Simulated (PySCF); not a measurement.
The PySCF input:
```python
from pyscf import gto, scf, solvent

mol = gto.M(
    atom='''
H     0.02331855   -0.00569419    2.12133513
N     0.01225989   -0.00299376    1.11530690
C    -0.00104268    1.10746771    0.33287593
C     0.00829435   -1.10923850    0.32682311
C    -0.01369937    0.70723215   -0.97433836
C    -0.00776355   -0.70199109   -0.97818631
H    -0.00054049    2.09153871    0.75876769
H     0.01709616   -2.09558146    0.74733455
H    -0.02586159    1.34596924   -1.83515419
H    -0.01456440   -1.33609757   -1.84247771
''',
    basis='6-31g*',
    verbose=4,
)

mf = scf.RHF(mol)
mf = mf.PCM()
mf.with_solvent.method = 'IEF-PCM'
mf.with_solvent.eps = 2.3741
mf.kernel()
```

Problem. What dipole moment does HF/6-31G*, IEF-PCM(toluene) run with PySCF give?

Solution. 2.21 D

Problem. What HOMO-LUMO gap does HF/6-31G*, IEF-PCM(toluene) give?

Solution. 13.52 eV

Problem. What nuclear repulsion energy does HF/6-31G*, IEF-PCM(toluene) give?

Solution. 162.3121 Eh
